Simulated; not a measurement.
The same ligand exchange along the group B, Al, Ga, In.

Calculated with an electronic-structure code (gas phase, PBE0-D4/def2-TZVP geometries, no zero-point term in ΔE). CCSD(T)/CBS is the MP2 limit (def2-TZVPP, def2-QZVPP) plus CCSD(T) − MP2 in def2-TZVPP, frozen cores. Small cases extrapolate CCSD(T) itself. DFT in def2-TZVPP. Elements past krypton have def2 core potentials. For Ga, In outer-core shells are correlated without core-valence functions, which leaves a few kJ/mol of doubt a bond. Scalar relativity is left out up to krypton. One conformer a species, not always the lowest.

```json
{"reaction": "`O=C=NB(F)F` + H–F → `FB(F)F` + `N=C=O`", "revPBE-D4 (kJ/mol)": "-37", "LDA (SPW92) (kJ/mol)": "-41"}
{"reaction": "`O=C=[N][Al]([F])[F]` + H–F → `[F][Al]([F])[F]` + `N=C=O`", "revPBE-D4 (kJ/mol)": "-36", "LDA (SPW92) (kJ/mol)": "-37"}
{"reaction": "`O=C=[N][Ga]([F])[F]` + H–F → `[F][Ga]([F])[F]` + `N=C=O`", "revPBE-D4 (kJ/mol)": "-3", "LDA (SPW92) (kJ/mol)": "-2"}
{"reaction": "`O=C=[N][In]([F])[F]` + H–F → `[F][In]([F])[F]` + `N=C=O`", "revPBE-D4 (kJ/mol)": "0", "LDA (SPW92) (kJ/mol)": "4"}
```

Problem. Give the CCSD(T)/CBS values in the same order. (An estimate is asked.)

Solution. The calculation gave: -41, -36, 9, 17 kJ/mol.

Largest T1 diagnostic: 0.018, for `N=C=O`.

Extrapolated directly: `O=C=[N][Al]([F])[F]` + H–F → `[F][Al]([F])[F]` + `N=C=O`.

Wall-clock times of runs on species here (2 to 6 atoms): revPBE-D4/def2-TZVPP single point (10 runs), 0.15 to 2.2 s each; PBE0-D4/def2-TZVP vibrational analysis (9 runs), 1.2 s to 2.5 min each. They ran on 2 to 4 threads of various AMD EPYC, Arm Neoverse and Intel Xeon processors (where recorded). Some hosts were shared, so the times are rough. The program was a development build.
